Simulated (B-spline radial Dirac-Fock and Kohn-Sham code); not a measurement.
# X-ray emission lines of Db

System: neutral dubnium in the configuration [Rn] 5f14 6d3 7s1 7p1 (an excited configuration).

The run's input, task.json:

```json
{"items": [{
  "Z": 105,
  "q": 0,
  "cfg": [[1, 0, 2], [2, 0, 2], [2, 1, 6], [3, 0, 2], [3, 1, 6], [3, 2, 10], [4, 0, 2], [4, 1, 6], [4, 2, 10], [4, 3, 14], [5, 0, 2], [5, 1, 6], [5, 2, 10], [5, 3, 14], [6, 0, 2], [6, 1, 6], [6, 2, 3], [7, 0, 1], [7, 1, 1]],
  "A": 268,
  "rrms": 5.9599,
  "do": ["binding"]
}]}
```

Command: `python xray_run.py task.json out`

Model: Dirac-Fock energy differences between relaxed states, corrected for Breit and QED terms. Program: a B-spline atomic structure program. A line energy is the difference of two single-hole energies; the list is a selection of electric-dipole transitions between resolved j subshells. Correlation and solid-state effects are left out.

| line | energy (keV) | wavelength (Å) |
| --- | --- | --- |
| Kβ2' | 159.091 | 0.077933 |
| Kβ2'' | 158.590 | 0.078179 |
| Kβ1 | 154.531 | 0.080233 |
| Kβ3 | 152.737 | 0.081175 |
| Kα1 | 137.334 | 0.090279 |
| Kα2 | 129.858 | 0.095477 |
| Lγ4 | 31.540 | 0.39310 |
| Lγ6 | 30.662 | 0.40436 |
| Lγ3 | 30.252 | 0.40984 |
| Lγ2 | 29.751 | 0.41675 |
| Lγ1 | 29.577 | 0.41920 |
| Lγ5 | 28.511 | 0.43487 |
| Lβ3 | 25.691 | 0.48259 |
| Lβ1 | 25.386 | 0.48840 |
| Lβ4 | 23.898 | 0.51881 |
| Lβ5 | 23.206 | 0.53428 |
| Lβ7 | 22.817 | 0.54338 |
| Lη | 22.410 | 0.55325 |
| Lβ2 | 22.187 | 0.55881 |
| Lβ15 | 22.101 | 0.56099 |
| Lβ6 | 21.035 | 0.58942 |
| Lα1 | 18.237 | 0.67984 |
| Lα2 | 17.910 | 0.69225 |
| Lℓ | 14.935 | 0.83018 |
| Mγ | 4.9901 | 2.4846 |
| Mβ | 4.7297 | 2.6214 |
| Mα1 | 4.4268 | 2.8008 |
| Mα2 | 4.4028 | 2.8160 |
| Mζ1 | 3.5204 | 3.5219 |
| Mζ2 | 3.3460 | 3.7055 |

Values without a named source are computed, but for edge energies of neutral atoms, which are taken from tables.
